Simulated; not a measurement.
Reactions of CH$_{5}$BClN, SMILES `CB(N)Cl`.

Gas-phase electronic energies from the program, PBE0-D4/def2-TZVP geometries. CCSD(T)/CBS is the MP2 limit (def2-TZVPP, def2-QZVPP) plus CCSD(T) − MP2 in def2-TZVPP, frozen cores. Small cases extrapolate CCSD(T) itself. Elements past krypton have def2 core potentials. For Ga, Te outer-core shells are correlated without core-valence functions, which leaves a few kJ/mol of doubt a bond. Scalar relativity is left out up to krypton. Each species was taken in one conformer, which may not be the lowest.

Problem. Order these by ΔE at CCSD(T)/CBS, lowest first. (Estimate.)
A. `CB(N)Cl` + `[CH3][GaH][N]=C=O` → `CB(Cl)N=C=O` + `[CH3][GaH][NH2]`
B. `CB(N)Cl` + `C=C(N)[TeH]` → `C=C(N)[Te]C` + `NBCl`
C. `CB(N)Cl` + `[SiH3]N[SiH3]` → `CB(Cl)N([SiH3])[SiH3]` + NH₃
D. `CB(N)Cl` + H₂ → `CBCl` + NH₃
E. `CB(N)Cl` + H₂S → `NB(S)Cl` + CH₄
F. `CB(N)Cl` + `OC[SiH2]F` → `COC[SiH2]F` + `NBCl`

Solution. E (-0.53 eV), C (+0.15 eV), B (+0.36 eV), A (+0.69 eV), F (+0.97 eV), D (+1.13 eV).

Largest T1 diagnostic: 0.015, for `CB(Cl)N=C=O`.

Extrapolated directly: `CB(N)Cl` + H₂S → `NB(S)Cl` + CH₄.

Wall-clock times of runs on species here: PBE0-D4/def2-TZVP vibrational analysis (14 runs), 0.15 s to 5.3 min each. They ran on 2 to 4 threads of AMD EPYC 7R13 or Arm Neoverse V1 (where recorded), plus one NVIDIA H100 GPU for one of the runs. Some shared hosts and GPUs; development build.
